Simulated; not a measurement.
Here is a job for the program.
Input:
```yaml
crystal:
  periodic: [false, false, false]
  atoms:
    - {symbol: Si, position_ang: [-0.00000000, -0.00000000, -0.55809941]}
    - {symbol: O, position_ang: [0.00000000, 0.00000000, 0.97667397]}
basis:
  gaussian:
    orbitals: 6-31G__.json
magnetization: {spin_polarized: true, initial_magnetization: 2}
correlation: {method: mp2}
```
The basis file holds 6-31G** in the JSON format of the Basis Set Exchange, with Cartesian d functions. The job computes the triplet of SiO, an excited state: the molecule's ground state is a singlet. The core orbitals are not correlated.

Q: Give the total energy at the level MP2/6-31G**.

A: -363.852968 Ha

Q: What is the computed MP2 correlation energy (MP2/6-31G**)?

A: -0.1840 Eh

Q: What is the computed number of basis functions (MP2/6-31G**)?

A: 34
